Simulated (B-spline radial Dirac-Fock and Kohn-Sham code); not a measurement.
## The Ni-like isoelectronic sequence (28 electrons), Z = 70 to 85

The computed values come from a radial atomic solver: multi-electron Dirac-Fock with separately optimised hole states, Breit and Lamb-shift corrections added in first order. Binding energies in eV, tabulated ground configurations ([Ar] 3d10 throughout). The model has no electron correlation.

```tsv
ion	1s	2p1/2	3p1/2	outermost level	NIST ionisation energy
Yb⁴²⁺	63393.4	12001.1	4084.0	3442.9 (3d5/2)	3443 ± 4
Lu⁴³⁺	65466.8	12462.7	4259.4	3590.5 (3d5/2)	3590 ± 4
Hf⁴⁴⁺	67582.4	12935.2	4439.1	3741.1 (3d5/2)	3741 ± 4
Ta⁴⁵⁺	69740.1	13418.8	4623.1	3894.8 (3d5/2)	3898.7 ± 2.5
W⁴⁶⁺	71940.6	13913.8	4811.4	4051.5 (3d5/2)	4057 ± 3
Re⁴⁷⁺	74184.8	14420.3	5004.2	4211.2 (3d5/2)	4214 ± 4
Os⁴⁸⁺	76472.9	14938.6	5201.4	4374.0 (3d5/2)	4374 ± 4
Ir⁴⁹⁺	78806.6	15468.9	5403.2	4539.8 (3d5/2)	4540 ± 4
Pt⁵⁰⁺	81185.6	16011.3	5609.6	4708.6 (3d5/2)	4715 ± 4
Au⁵¹⁺	83611.2	16566.2	5820.8	4880.5 (3d5/2)	4888 ± 4
Hg⁵²⁺	86083.9	17133.8	6036.6	5055.4 (3d5/2)	5055 ± 4
Tl⁵³⁺	?	?	?	?	?
Pb⁵⁴⁺	91174.9	18308.1	6483.0	5414.4 (3d5/2)	5414 ± 5
Bi⁵⁵⁺	93794.8	18915.4	6713.7	5598.5 (3d5/2)	5599 ± 5
Po⁵⁶⁺	96465.0	19536.6	6949.4	5785.6 (3d5/2)	5785 ± 5
At⁵⁷⁺	99188.7	20171.9	7190.4	5975.7 (3d5/2)	5976 ± 6
```

Task: Fill in the row of Tl⁵³⁺.

Result: 1s 88605.1, 2p1/2 17714.3, 3p1/2 6257.4, outermost 5233.4 (3d5/2), NIST 5234 ± 5 eV.

NIST's values are for the lowest levels; a dash marks a value that is missing or belongs to another shell. Their kind here: measured, theoretical.
